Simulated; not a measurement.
Reaction (SMILES): [SiH3]CC[SiH3] + 3 [H][H] (H2) -> 2 C (CH4) + 2 [SiH4] (SiH4)
Geometries: B3LYP-D3(BJ)/def2-TZVP minima from the program, one conformer each, not searched for the lowest.
Geometry of the first species:
```xyz
14

Si     2.1730    -0.4399    -0.6001
C      0.3460     0.0043    -0.6891
C     -0.3460    -0.0043     0.6891
Si    -2.1730     0.4399     0.6001
H      2.8857     0.5271     0.2714
H      2.7985    -0.4196    -1.9456
H      2.3350    -1.7960    -0.0196
H      0.2507     0.9895    -1.1562
H     -0.1491    -0.6974    -1.3675
H     -0.2507    -0.9895     1.1562
H      0.1491     0.6974     1.3675
H     -2.3350     1.7960     0.0196
H     -2.7985     0.4196     1.9456
H     -2.8857    -0.5271    -0.2714
```

Quantity: energy of full hydrogenation (electronic energy difference), in eV. Cores are frozen in the correlated levels unless marked. Spin-orbit coupling is left out. No relativistic terms. CBS(X,Y): correlation extrapolated as X^-3; Hartree-Fock from the larger set.

CCSD(T)/CBS(cc-pV(T+d)Z,cc-pV(Q+d)Z) gives -1.40 eV.

Q: Another calculation gave -1.48 eV. Which level was it?
(A) PBE/def2-TZVPD
(B) B97M-V/def2-TZVPD
(C) CAM-B3LYP/def2-TZVPD
(D) SVWN5/def2-TZVPD

A: A, PBE/def2-TZVPD. The others give -1.72 (CAM-B3LYP), -1.59 (B97M-V), -1.30 (SVWN5) eV.
